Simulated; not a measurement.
Results of a calculation; reference values are marked as such.
Question: Isoelectronic series with 20 electrons, all held in the configuration [Ar] 3d2, which need not be the ground one along the series. Code: a radial shooting solver on a logarithmic mesh with Libxc functionals. Model: Dirac Kohn-Sham, BLYP, spin-unpolarised, spherical densities, point nucleus; open shells fill j = l - 1/2 first. Total energies (hartree) and orbital eigenvalues (eV) (* marks an orbital that is empty in some or all of the ions):

ion,E (hartree),3d5/2*,3d3/2,3p3/2
Md81+,-27647.8427,-10925.38,-11258.35,-11683.52
Lr83+,-29026.3954,-11449.90,-11813.97,-12250.64
Rf84+,-29736.9146,-11716.81,-12097.25,-12539.72
Db85+,-30462.2468,-11986.83,-12384.20,-12832.48
Sg86+,-31202.9266,-12259.95,-12674.82,-13128.96
Bh87+,-31959.5313,-12536.18,-12969.14,-13429.16
Hs88+,-32732.6851,-12815.52,-13267.17,-13733.09
Mt89+,-33523.0654,-13097.96,-13568.91,-14040.77

Estimate the row of No82+.

Answer: E (hartree) -28330.1922; 3d5/2* -11186.09; 3d3/2 -11534.34; 3p3/2 -11965.25.

Run times: 9 timed runs behind this took 0.09 s of wall time each, on one thread (processor not recorded).
